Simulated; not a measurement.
Values are calculated unless marked as measured or tabulated.
Ca15+, configuration [He] 2s2 2p1.

Level of theory: scalar-relativistic Kohn-Sham, r2SCAN, spin-polarised, spherical densities, finite nucleus; open shells are filled with parallel spins first; meta-GGA in the generalised Kohn-Sham scheme; Fermi nuclear charge, rms radius 3.4776 fm (a radial shooting solver on a logarithmic mesh with Libxc functionals).

Energy parts (eV):
part                      energy
total                 -13813.819
kinetic                13942.171
electron-nucleus      -28939.917
Hartree                 1679.225
exchange-correlation    -495.299

Orbitals (lengths in bohr, moments of r in powers of bohr):
[
 {"orbital": "1s up", "occ.": "1", "eigenvalue (eV)": "-4706.959", "<r^2>": "0.007832", "<r^4>": "0.0001570", "<r>": "0.07638"},
 {"orbital": "1s down", "occ.": "1", "eigenvalue (eV)": "-4700.606", "<r^2>": "0.007801", "<r^4>": "0.0001556", "<r>": "0.07624"},
 {"orbital": "2s up", "occ.": "1", "eigenvalue (eV)": "-989.7630", "<r^2>": "0.1250", "<r^4>": "0.02602", "<r>": "0.3269"},
 {"orbital": "2s down", "occ.": "1", "eigenvalue (eV)": "-977.8245", "<r^2>": "0.1265", "<r^4>": "0.02669", "<r>": "0.3289"},
 {"orbital": "2p up", "occ.": "1", "eigenvalue (eV)": "-934.1350", "<r^2>": "0.09708", "<r^4>": "0.01798", "<r>": "0.2834"},
 {"orbital": "2p down", "occ.": "0", "eigenvalue (eV)": "-919.4508", "<r^2>": "0.09879", "<r^4>": "0.01865", "<r>": "0.2858"}
]

The highest occupied level is 2p up at -934.14 eV. The spin density at the nucleus is 0.018 e/bohr^3 (1s -6.735, 2s 6.753).

Time and hardware: the calculation behind this took 0.07 s of wall time on one thread (processor not recorded).
